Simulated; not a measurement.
Values are calculated unless marked as measured or tabulated.
All-electron atom: Po in [Hg] 6p4. Level of theory: scalar-relativistic Kohn-Sham, PBE, spin-polarised, spherical densities, point nucleus; open shells are filled with parallel spins first (spin-orbit coupling, left out, can overturn this in heavy ions) (a radial shooting solver on a logarithmic mesh with Libxc functionals).

Normalised radial functions P(r) = r R(r), r in bohr:

| r | 6p down |
|---|---|
| 0.001497 | 0.0019 |
| 0.002045 | 0.0031 |
| 0.002772 | 0.0051 |
| 0.003787 | 0.0084 |
| 0.005132 | 0.0134 |
| 0.007011 | 0.0215 |
| 0.009502 | 0.0331 |
| 0.01288 | 0.0491 |
| 0.01759 | 0.0693 |
| 0.02384 | 0.0889 |
| 0.03257 | 0.0991 |
| 0.04415 | 0.0840 |
| 0.06031 | 0.0283 |
| 0.08174 | -0.0591 |
| 0.1117 | -0.1323 |
| 0.1513 | -0.1075 |
| 0.2051 | 0.0381 |
| 0.2802 | 0.1869 |
| 0.3798 | 0.1358 |
| 0.5188 | -0.1238 |
| 0.7031 | -0.3077 |
| 0.9606 | -0.1652 |
| 1.302 | 0.2228 |
| 1.779 | 0.5691 |
| 2.41 | 0.6600 |
| 3.267 | 0.5284 |
| 4.463 | 0.3069 |
| 6.048 | 0.1317 |
| 8.263 | 0.0368 |

6p down: eigenvalue -4.919 eV, 4 radial nodes at r = 0.0671, 0.192, 0.454, 1.11 bohr, <r> = 2.86 bohr, 90 % of the charge inside 4.34 bohr.

Time and hardware: the calculation behind this took 0.5 s of wall time on one thread (processor not recorded).
